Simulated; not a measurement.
System: C6H12N, net charge 0, doublet state. It need not be the lowest isomer of its formula. SMILES: C1CCCC(C1)[NH]
Geometry from a B3LYP-D3(BJ)/def2-TZVP optimisation:
```
C
H 1 1.0964
N 1 1.4366 2 107.66
H 3 1.0284 1 106.55 2 -180.00
C 1 1.5422 2 108.01 3 120.68
H 5 1.0915 1 109.40 2 -61.72
H 5 1.0962 6 107.11 1 117.44
C 5 1.5294 6 110.75 7 119.60
H 8 1.0926 5 109.68 6 -59.44
H 8 1.0951 9 106.54 5 -118.04
C 8 1.5291 9 110.37 10 -118.62
H 11 1.0925 8 110.24 9 60.59
H 11 1.0958 12 106.62 8 118.36
C 11 1.5291 12 110.24 13 118.36
H 14 1.0926 11 110.37 12 -60.59
H 14 1.0951 15 106.54 11 -118.62
C 14 1.5294 15 109.68 16 -118.04
H 17 1.0915 14 110.75 15 59.44
H 17 1.0962 18 107.11 1 -117.44
```
Charge 0, spin multiplicity 2.

Property: atomisation energy (electronic, to ground-state atoms), in kcal/mol. Correlated levels leave the core frozen unless marked. Open shells are spin-unrestricted. No spin-orbit coupling. No relativistic terms. The coupled-cluster limit lacks core correlation, which all-electron functionals hold. CBS(X,Y): correlation extrapolated as X^-3; Hartree-Fock from the larger set. [CCSD(T)-MP2]/basis is that difference in the basis named.

```json
[
 {"level": "HF/6-31G*", "program": "unnamed code", "atomisation energy (kcal/mol)": "1356.1"}
]
```

Question: Predict the RI-MP2/CBS(cc-pVTZ,cc-pVQZ)+[CCSD(T)-MP2]/cc-pVTZ result.

Answer: 1823.9 kcal/mol
